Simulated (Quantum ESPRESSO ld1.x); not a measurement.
All-electron atom: Fr in [Rn] 7s1. Method: Dirac Kohn-Sham, relativistic LDA (MacDonald-Vosko exchange, VWN5 correlation), spin-unpolarised, spherical densities, point nucleus; computed with ld1.x of Quantum ESPRESSO 7.5.

Unscreened Slater integrals over Kohn-Sham orbitals (hartree). Large and small components are both included.

integral,value
"F0(7s1/2,7s1/2)",0.16710
"F0(7s1/2,6p3/2)",0.20777
"G1(7s1/2,6p3/2)",0.023479
"F0(7s1/2,6p1/2)",0.21058
"G1(7s1/2,6p1/2)",0.013583
"F0(7s1/2,6s1/2)",0.21317
"G0(7s1/2,6s1/2)",0.0071807
"F0(7s1/2,5d5/2)",0.21948
"G2(7s1/2,5d5/2)",0.0063528
"F0(6p3/2,6p3/2)",0.38277
"F2(6p3/2,6p3/2)",0.20632
"F0(6p3/2,6p1/2)",0.40719
"G2(6p3/2,6p1/2)",0.21013
"F0(6p3/2,6s1/2)",0.43019
"G1(6p3/2,6s1/2)",0.24998
"F0(6p3/2,5d5/2)",0.47523
"F2(6p3/2,5d5/2)",0.14614
"G1(6p3/2,5d5/2)",0.045240
"G3(6p3/2,5d5/2)",0.041662
"F0(6p1/2,6p1/2)",0.43861
"F0(6p1/2,6s1/2)",0.46941
"G1(6p1/2,6s1/2)",0.31603
"F0(6p1/2,5d5/2)",0.53389
"G3(6p1/2,5d5/2)",0.066629
"F0(6s1/2,6s1/2)",0.50945
"F0(6s1/2,5d5/2)",0.60174
"G2(6s1/2,5d5/2)",0.11559
"F0(5d5/2,5d5/2)",0.85711
"F2(5d5/2,5d5/2)",0.45246
"F4(5d5/2,5d5/2)",0.30577

Timing: the calculation behind this took 1.4 s (wall time) on one thread (processor not recorded).
